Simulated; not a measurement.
Coupled-cluster run, C3H3ClZn, SMILES `CC#[C][Zn][Cl]`.

```yaml
crystal:
  periodic: [false, false, false]
  atoms:
    - {symbol: C, position_ang: [0.281970, -1.362919, 1.071621]}
    - {symbol: C, position_ang: [0.049424, -0.239350, 0.188216]}
    - {symbol: C, position_ang: [-0.144763, 0.700990, -0.551028]}
    - {symbol: Zn, position_ang: [-0.442052, 2.136443, -1.680057]}
    - {symbol: Cl, position_ang: [-0.778003, 3.758698, -2.955644]}
    - {symbol: H, position_ang: [-0.226827, -1.217575, 2.027749]}
    - {symbol: H, position_ang: [-0.089034, -2.290138, 0.627908]}
    - {symbol: H, position_ang: [1.349284, -1.486148, 1.271225]}
basis:
  gaussian: {orbitals: def2-SVP}
correlation: {method: ccsd_t, frozen_orbitals: {C: 1, Cl: 5, H: 0, Zn: 9}}
```

```sh
$ dft run in.yaml --threads 4 --pin off --events-out ev --progress --plain --max-ram 10444MiB
```

Output of the program, abridged:

```
Functional definition: HF
1053 factors; integrals over basis functions are off by at most 1.2e-3 eV
mean field evaluation 1: about -64003.7218 eV, gradient 2.9e1 eV
mean field evaluation 2: about -64003.8423 eV, gradient 2.9e1 eV
mean field evaluation 4: about -64006.4051 eV, gradient 4.5e0 eV
mean field evaluation 8: about -64006.4549 eV, gradient 2.8e-4 eV
mean field -64006.45489048 eV, -2352.1938320920 hartree, gradient 2.7e-6 eV, S^2 0.000000; 0 other end points of the search recorded, 0 dependent functions left out
17 core orbitals not correlated: weight in the atoms' cores, before any rotation towards them, 1.000 or more for the frozen orbitals, at most 0.000 for the correlated occupied ones
reference -64006.45489048 eV, -2352.1938320920 hartree; 17, 17 occupied and 72, 72 virtual orbitals, 1053 factors
second order -22.21203399 eV of doubles, -0.00000000 eV of singles
cycle   1  -21.79249460 eV  change    4.2e-1 eV  update   1.2e-1
cycle   2  -22.40896365 eV  change   -6.2e-1 eV  update   4.1e-2
cycle   3  -22.54091865 eV  change   -1.3e-1 eV  update   1.9e-2
cycle   4  -22.54550387 eV  change   -4.6e-3 eV  update   6.2e-3
cycle   5  -22.54612854 eV  change   -6.2e-4 eV  update   2.5e-3
cycle   6  -22.54639371 eV  change   -2.7e-4 eV  update   6.7e-4
cycle   7  -22.54651192 eV  change   -1.2e-4 eV  update   2.1e-4
cycle   8  -22.54656002 eV  change   -4.8e-5 eV  update   6.2e-5
cycle   9  -22.54658170 eV  change   -2.2e-5 eV  update   1.8e-5
perturbative correction -0.74523922 eV, -0.0273870363 hartree
Total energy: -64029.74671141 eV, -2353.0497907231 hartree
```

It took 4.6 s on 4 threads of an Arm Neoverse V2 on a shared host, with 0.45 GiB of host memory at the peak.

The correlation energy is -23.292 eV, 3.2 % of it from (T); the T1 diagnostic reads 0.0127.
